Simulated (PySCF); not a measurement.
# [La(py)]3+ at several levels of theory

Computed with PySCF 2.14.0 (density fitting, no spin-orbit coupling) at the geometry relaxed with PBE0:

```xyz
12
[La(py)]3+ (singlet)
La   -0.3315    0.0000   -1.2415
N     0.2616    0.0000    0.9557
C     1.3583    0.0000    1.7646
C    -0.9905    0.0000    1.5062
C     1.2061    0.0000    3.1445
C    -1.2150    0.0000    2.8683
C    -0.0812    0.0000    3.7038
H     2.3498    0.0000    1.2980
H    -1.8816    0.0000    0.8298
H     2.0987    0.0000    3.7805
H    -2.2319    0.0000    3.2747
H    -0.2093    0.0000    4.7940
```

```json
{"level": "PBE0", "basis": "La lcecp-1-SVP with ECP46, N def2-SVP, C def2-SVP, H def2-SVP", "state": "singlet", "HOMO (eV)": "-20.67", "gap (eV)": "3.37", "charge on La1 (e)": "2.23", "population of f-type functions on La1 (polarisation alone where 4f lies in the core)": "0.04", "dipole about the centre of mass (D)": "0.90", "largest force component (eV/Å)": "0.01"}
{"level": "r2SCAN", "basis": "the same", "state": "singlet", "HOMO (eV)": "-19.91", "gap (eV)": "2.20", "charge on La1 (e)": "2.22", "population of f-type functions on La1 (polarisation alone where 4f lies in the core)": "0.03", "dipole about the centre of mass (D)": "0.67", "largest force component (eV/Å)": "0.26"}
{"level": "PBE0", "basis": "La lcecp-1-TZVP with ECP46, N def2-TZVP, C def2-TZVP, H def2-TZVP", "state": "singlet", "HOMO (eV)": "-20.57", "gap (eV)": "3.41", "charge on La1 (e)": "2.29", "population of f-type functions on La1 (polarisation alone where 4f lies in the core)": "0.05", "dipole about the centre of mass (D)": "0.66", "largest force component (eV/Å)": "0.42"}
```

In the lcecp rows the 4f levels are missing from HOMO and gap, and the state counts the valence alone.

Charges are Mulliken's, which hang on the basis. The relaxation used the grid (50, 194), these runs (75, 302) or, all-electron (x2c bases, spin-free X2C Hamiltonian), (99, 590).

Q: What does HF with La lcecp-1-SVP with ECP46, N def2-SVP, C def2-SVP, H def2-SVP give here?

A: state singlet, HOMO (eV) -22.13, gap (eV) 8.20, charge on La1 (e) 2.44, population of f-type functions on La1 (polarisation alone where 4f lies in the core) 0.03, dipole about the centre of mass (D) 2.72, largest force component (eV/Å) 0.84. Time: 3.8 s on 4 threads of Intel(R) Xeon(R) Processor @ 2.70GHz, with other jobs on the host, from an already converged density.

In the first row's basis the gap widens with exact exchange: 2.2 eV for r2SCAN (none); 3.4 eV for PBE0 (a fixed share); 8.2 eV for Hartree–Fock (rising or full at long range).
